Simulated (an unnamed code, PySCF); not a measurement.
Reaction R1 + 3 R2 → P1 + 3 P2, each structure at its B3LYP-D3(BJ)/def2-TZVP stationary point, reached from a drawn start (curvature not checked).
P1, B3H5O4 (SMILES B1OBOBO1.O) (charge 0, multiplicity 1):
```xyz
12

B      1.02936    -0.07172    -0.56253
H      2.21269    -0.10652    -0.48312
O      0.38571     1.13312    -0.76263
B     -0.98006     1.17313    -0.87148
H     -1.54012     2.21283    -0.99633
O     -1.70296     0.00248    -0.84656
B     -1.06018    -1.20793    -0.72201
H     -1.68924    -2.21511    -0.71818
O      0.30561    -1.24612    -0.61321
O      0.71715     0.10055     1.94360
H      1.18487     0.88018     2.26316
H      1.13756    -0.65490     2.36929
```
R1, B3H8N3O (SMILES B1NBNBN1.O) (charge 0, multiplicity 1):
```xyz
15

B      1.204    -0.101    -1.088
H      2.309    -0.124    -1.532
N      0.571     1.130    -0.728
H      1.071     1.991    -0.885
B     -0.762     1.203    -0.220
H     -1.279     2.245     0.032
N     -1.440    -0.039    -0.013
H     -2.384    -0.017     0.338
B     -0.869    -1.306    -0.354
H     -1.473    -2.321    -0.195
N      0.455    -1.297    -0.884
H      0.882    -2.178    -1.121
O      0.677     0.257     2.599
H      1.175     0.620     1.858
H     -0.137    -0.063     2.193
```
R2, H2O (SMILES O) (charge 0, multiplicity 1):
```xyz
3

O      0.0000     0.0000     0.3896
H      0.0000     0.7650    -0.1949
H      0.0000    -0.7650    -0.1949
```
P2: NH3 (SMILES N), charge 0, multiplicity 1.

P less R. No zero-point or thermal terms. One arrangement of each flexible species, with no search for the lowest. No counterpoise correction.

Correlated levels freeze the cores.

Programs: unnamed code (Gaussian basis) for Hartree–Fock, density functionals and correlated methods; PySCF for the D3/D4 terms. Each number belongs to the level named beside it.

Q: What is the computed reaction energy (BHLYP/def2-TZVPPD)?

A: -24.8 kcal/mol

Q: Predict the reaction energy from CAM-B3LYP-D4/def2-TZVPPD.

A: -21.0 kcal/mol

Q: What reaction energy does SCS-MP2/aug-cc-pVTZ give?

A: -21.9 kcal/mol

The unnamed code is a program for electronic structure.
